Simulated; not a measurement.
Reactions of CH6B2SSi (`[SiH3]SB1BC1`).

Gas-phase electronic energies from the program, PBE0-D4/def2-TZVP geometries. CBS: MP2 limit from def2 TZ/QZ plus the TZ coupled-cluster correction, frozen cores. This one scheme is used for every species. Elements past krypton have def2 core potentials. For Br, I outer-core shells are correlated without core-valence functions, which leaves a few kJ/mol of doubt a bond. Scalar relativity is left out up to krypton. Each species was taken in one conformer, which may not be the lowest. Close contacts that the SMILES don't draw, and that count in the energies: H···B 1.43 Å in `IB1BC1`; H···B 1.49 Å in `BrB1BC1`; H···B 1.43 Å in `B1BC1`.

Problem. Order these by ΔE at CCSD(T)/CBS, lowest first. (Estimate.)
A. `[SiH3]SB1BC1` + `Cl[SiH2]CI` → `IB1BC1` + `[SiH3]SC[SiH2]Cl`
B. `[SiH3]SB1BC1` + `C=C(N)N` → `NB1BC1` + `C=C(N)S[SiH3]`
C. `[SiH3]SB1BC1` + `O[SiH2]F` → `OB1BC1` + `F[SiH2]S[SiH3]`
D. `[SiH3]SB1BC1` + `C=C(C)F` → `FB1BC1` + `C=C(C)S[SiH3]`
E. `[SiH3]SB1BC1` + `C=CF` → `B1BC1` + `C=C(F)S[SiH3]`
F. `[SiH3]SB1BC1` + `[F][AlH][Br]` → `BrB1BC1` + `[F][AlH][S][SiH3]`

Solution. D (-0.80 eV), B (-0.33 eV), C (-0.04 eV), A (+0.16 eV), F (+0.40 eV), E (+1.01 eV).

Largest T1 diagnostic: 0.014, for `[SiH3]SB1BC1`.

Wall-clock times of runs on species here (4 to 13 atoms): PBE0-D4/def2-TZVP relaxation (19 runs), 4.5 s to 2 min each; PBE0-D4/def2-TZVP vibrational analysis (15 runs), 14 s to 8.5 min each. They ran on 2 to 4 threads of various AMD EPYC, Arm Neoverse and Intel Xeon processors (where recorded). Some hosts were shared with other jobs. The program was a development build.
